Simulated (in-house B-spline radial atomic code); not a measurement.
# Th3+: [Kr] (4d3/2)4 (4d5/2)5 4f14 5s2 5p6 5d10 5f1 6s2 6p6 6d1 (with a hole in an inner shell)

Level of theory: Dirac-Kohn-Sham PBE0, spherical fractional occupations, Fermi nucleus of rms radius 5.7848 fm; calculated with a radial B-spline atomic code at the basis-set limit.

Effective charges: Z_r = [3n² - l(l+1)]/(2<r>) from the radius, Z_e = n√(-2ε) from the energy, and Slater's rules. Values are occupation-weighted means over j. An effective charge above Z reflects the relativistic contraction of the inner shells.

```
shell  electrons   ε (eV)  <r> (bohr)     Z_r    Z_e  Slater
   1s          2  -109910     0.01411  106.33  89.88   89.70
   2s          2   -20453     0.05846  102.63  77.54   85.85
   2p          6   -17428      0.0541   92.42  71.58   85.85
   3s          2    -5184       0.152   88.79  58.56   78.75
   3p          6    -4321      0.1549   80.68  53.46   78.75
   3d         10    -3419      0.1422   73.86  47.56   68.85
   4s          2  -1347.8      0.3308   72.55  39.81   62.25
   4p          6    -1059      0.3529   65.17  35.29   62.25
   4d          9  -723.87      0.3682   57.04  29.18   51.20
   4f         14  -381.63      0.3667   49.09  21.18   40.45
   5s          2  -323.35      0.6921   54.19  24.38   33.20
   5p          6  -231.96      0.7712   47.33  20.65   33.20
   5d         10  -123.11      0.9104   37.89  15.04   19.85
   6s          2  -72.727        1.51   35.75  13.87   12.40
   6p          6  -48.866       1.795   29.52  11.37   12.40
   5f          1   -26.19       1.439   21.89   6.94   13.00
   6d          1  -22.385       2.563   19.90   7.70    4.00
```

The least bound orbital is 6d5/2 at -22.08 eV, and it is also the most diffuse (<r> = 2.595 bohr). The part-filled 4d shell lies below the filled 6p shell in orbital energy.

For the 1s electron the small component carries 12.1 % of the norm, the zero-frequency Breit interaction raises the level by 473.5 eV, self-energy by 320.6 eV, and vacuum polarisation lowers it by 77.4 eV.

Caution: exact exchange at fractional occupations of open shells leaves self-interaction of up to several eV.

Cost: the calculation behind this took 1.6 s of wall time on one thread (processor not recorded).
